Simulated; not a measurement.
ClFGe₂H₄O (`[OH][Ge]([F])([Cl])[GeH3]`). The species carries charge 0 and has multiplicity 1.

```xyz
9

O     1.601   -0.836    1.017
Ge    0.609   -0.422   -0.372
F     1.633    0.416   -1.496
Cl    0.085   -2.225   -1.417
Ge   -1.286    0.934    0.274
H     2.317   -1.444    0.808
H    -2.152    0.099    1.219
H    -0.758    2.191    0.970
H    -2.050    1.288   -1.004
```

(1) What are the harmonic wavenumbers in cm⁻¹ at PBE0-D4/def2-TZVP (finite differences of forces, unscaled)? (Best estimate.)

(2) Is this a minimum?

(3) Give the ideal-gas thermochemistry at 298.15 K and 1 bar (rigid rotor, harmonic oscillator; point group C1, symmetry number 1).

Answers

(1) The program gave: 63, 80, 104, 153, 191, 201, 259, 297, 426, 482, 484, 694, 736, 781, 872, 874, 917, 2178, 2194, 2195, 3873.

(2) Yes, all 21 modes are real.

(3) Zero-point energy 108.0 kJ/mol; H(298) − E = 134.2 kJ/mol; entropy 404.9 J/(mol·K), of which translation 176.1, rotation 123.2, vibration 105.7; G(298) − E = 13.5 kJ/mol. Modes under 100 cm⁻¹ are hindered rotations or soft bends, so the harmonic entropy is rough.

Wall times of runs on this molecule (9 atoms): PBE0-D4/def2-TZVP relaxation, 31 s; PBE0-D4/def2-TZVP vibrational analysis, 80 s. They ran on one NVIDIA H100 GPU, with 2 threads of AMD EPYC 7R13. The hosts and some GPUs were shared, and the program was a development build.
